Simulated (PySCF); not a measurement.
Members of one family of related compounds. Theory: TDDFT wB97X-D/def2-SVPD, vertical, gas phase, core orbitals frozen in the response (PySCF 2.14.0, density-fitted response routines). Geometries: PBE0-D3(BJ)/def2-SVP; one conformer of each isolated species. Triplets are in the Tamm–Dancoff approximation. 'Strongest' means the level of largest summed f among the lowest 10 singlets; it needn't be the same kind of state in each.

Question: Rank by computed HOMO–LUMO gap, lowest first.
A. `[SiH3][SiH2]O[SiH2]c1ccncc1`
B. `CN(C)C(=O)[SiH2]O[SiH2][SiH3]`
C. `C=CC[SiH2]O[SiH2][SiH3]`
D. `OB(O)[SiH2]O[SiH2][SiH3]`
E. `CC(=O)[SiH2]O[SiH2][SiH3]`

Answer: E (9.37 eV), A (9.56 eV), B (10.24 eV), C (10.40 eV), D (10.97 eV).

| SMILES | gap (eV) | T1 (eV) | f (S1) | α (au) | strongest (eV) | f (strongest) | S1 mainly |
| --- | --- | --- | --- | --- | --- | --- | --- |
| CC(=O)[SiH2]O[SiH2][SiH3] | 9.37 | 2.99 | 0.001 | 113.1 | 7.64 | 0.11 | H→L (88%) |
| [SiH3][SiH2]O[SiH2]c1ccncc1 | 9.56 | 4.02 | 0.005 | 143.1 | 6.94 | 0.41 | H→L (87%) |
| CN(C)C(=O)[SiH2]O[SiH2][SiH3] | 10.24 | 4.43 | 0.003 | 135.6 | 6.29 | 0.16 | H→L+1 (88%) |
| C=CC[SiH2]O[SiH2][SiH3] | 10.40 | 4.35 | 0.017 | 121.7 | 6.69 | 0.16 | H-1→L (68%) |
| OB(O)[SiH2]O[SiH2][SiH3] | 10.97 | 5.72 | 0.013 | 109.5 | 7.97 | 0.35 | H→L (84%) |

H and L stand for HOMO and LUMO.

- `CC(=O)[SiH2]O[SiH2][SiH3]`: Löwdin shares by element: HOMO oxygen 40% or more, carbon 25%, silicon 11% or more (atoms not listed hold the other 24%); LUMO carbon 46%, oxygen 33% or more, silicon 10% or more.
- `[SiH3][SiH2]O[SiH2]c1ccncc1`: Löwdin shares by element: HOMO nitrogen 46%, carbon 25% or more (atoms not listed hold the other 29%); LUMO carbon 42% or more, nitrogen 18% (atoms not listed hold the other 40%).
- `CN(C)C(=O)[SiH2]O[SiH2][SiH3]`: Löwdin shares by element: HOMO oxygen 55% or more, carbon 16% or more, silicon 10% or more, nitrogen 6%; LUMO silicon 55%, oxygen 9% or more (atoms not listed hold the other 36%).
- `C=CC[SiH2]O[SiH2][SiH3]`: Löwdin shares by element: HOMO carbon 69%, silicon 7% or more (atoms not listed hold the other 24%); LUMO silicon 52% or more, oxygen 9%, hydrogen 7% or more (atoms not listed hold the other 32%).
- `OB(O)[SiH2]O[SiH2][SiH3]`: Löwdin shares by element: HOMO silicon 47%, oxygen 17% or more (atoms not listed hold the other 35%); LUMO silicon 51%, oxygen 9% or more (atoms not listed hold the other 40%).

Cost: 5 timed runs behind this (TDDFT wB97X-D/def2-SVPD; inputs of 16 to 22 atoms) took 3.4 to 15 min of wall time each (median 4.4 min), on one thread of Arm Neoverse V1 or Arm Neoverse V2. The hosts were shared, so the times are rough.
